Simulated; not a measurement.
Reactions of `BCCCl`.

Calculated with an electronic-structure code (gas phase, PBE0-D4/def2-TZVP geometries, no zero-point term in ΔE). CBS: MP2 limit from def2 TZ/QZ plus the TZ coupled-cluster correction, frozen cores. This one scheme is used for every species. Functionals use def2-TZVPP. Elements past krypton have def2 core potentials. For Ge, I, Se, Te outer-core shells are correlated without core-valence functions, which leaves a few kJ/mol of doubt a bond. Scalar relativity is left out up to krypton. Each species was taken in one conformer, which may not be the lowest.

| reaction | HF/CBS(def2) (kJ/mol) | CCSD/CBS(def2) (kJ/mol) | MP2/CBS(def2) (kJ/mol) | B2PLYP (kJ/mol) | CCSD(T)/CBS(def2) (kJ/mol) |
| --- | --- | --- | --- | --- | --- |
| `BCCCl` + `OC[SeH]` → `B[SeH]` + `OCCCCl` | -96 | -102 | -103 | -98 | -103 |
| `BCCCl` + `[SiH3][TeH]` → `[SiH3][Te]CCl` + `BC` | 24 | 10 | 0 | 10 | 7 |
| `BCCCl` + `C#CS` → `BSC#C` + `CCCl` | 1 | -49 | -82 | -59 | -63 |
| `BCCCl` + HI → `ClCI` + `BC` | 29 | 20 | 12 | 17 | 17 |
| `BCCCl` + ethylene → `BC=C` + `CCCl` | -30 | -24 | -27 | -29 | -25 |
| `BCCCl` + HI → `BCCI` + HCl | -8 | -20 | -27 | -16 | -22 |
| `BCCCl` + `CCCCCC` → `CCCCCCCCCl` + BH₃ | 33 | 40 | 40 | 43 | 40 |
| `BCCCl` + dimethylamine → `BN(C)C` + `CCCl` | -152 | -161 | -166 | -167 | -164 |
| `BCCCl` + `B1C=C1` → `BC1=CB1` + `CCCl` | -23 | -49 | -60 | -57 | -56 |
| `BCCCl` + GeH₄ → `B[CH2][GeH3]` + `CCl` | -33 | -43 | -48 | -43 | -44 |

Largest T1 diagnostic: 0.014, for `BSC#C`.

Wall-clock times of runs on species here (2 to 26 atoms): PBE0-D4/def2-TZVPP single point (26 runs), 0.2 to 6 s each on 2 to 4 threads, plus one NVIDIA H100 GPU for 2 of the runs; PBE0-D4/def2-TZVP vibrational analysis (22 runs), 1.5 s to 5 min each on 2 to 4 threads. They ran on various AMD EPYC, Arm Neoverse and Intel Xeon processors (where recorded). Some hosts and some GPUs were shared with other jobs. The program was a development build.
